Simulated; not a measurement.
Reactions of `C#[C][Zn][F]`.

Gas-phase electronic energies from the program, PBE0-D4/def2-TZVP geometries. CCSD(T)/CBS adds triple-zeta CCSD(T) − MP2 to the extrapolated MP2 energy (def2 sets, frozen cores). This one scheme is used for every species. For Br outer-core shells are correlated without core-valence functions, which leaves a few kJ/mol of doubt a bond. Scalar relativity is left out up to krypton. One conformer a species, not always the lowest.

Problem. Order these by ΔE at CCSD(T)/CBS, lowest first. (An estimate is asked.)
A. `C#[C][Zn][F]` + CH₃OH → `C[O][Zn][F]` + `C#C`
B. `C#[C][Zn][F]` + `[CH3][AlH][OH]` → `C#C[O][AlH][CH3]` + `[F][ZnH]`
C. `C#[C][Zn][F]` + CH₃SH → `C[S][Zn][F]` + `C#C`
D. `C#[C][Zn][F]` + HBr → `[F][Zn][Br]` + `C#C`
E. `C#[C][Zn][F]` + `OB(O)O` → `OB(O)[O][Zn][F]` + `C#C`
F. `C#[C][Zn][F]` + `CN[SiH2]F` → `C#CN(C)[SiH2]F` + `[F][ZnH]`

Solution. D (-23.6 kcal/mol), C (-8.8 kcal/mol), E (+3.4 kcal/mol), A (+5.7 kcal/mol), F (+21.2 kcal/mol), B (+29.0 kcal/mol).

Largest T1 diagnostic: 0.018, for `[F][ZnH]`.

Wall times of runs on species here: PBE0-D4/def2-TZVP vibrational analysis (12 runs), 3.5 s to 3.7 min each. They ran on 2 to 4 threads of various AMD EPYC, Arm Neoverse and Intel Xeon processors (where recorded). Some shared hosts; development build.
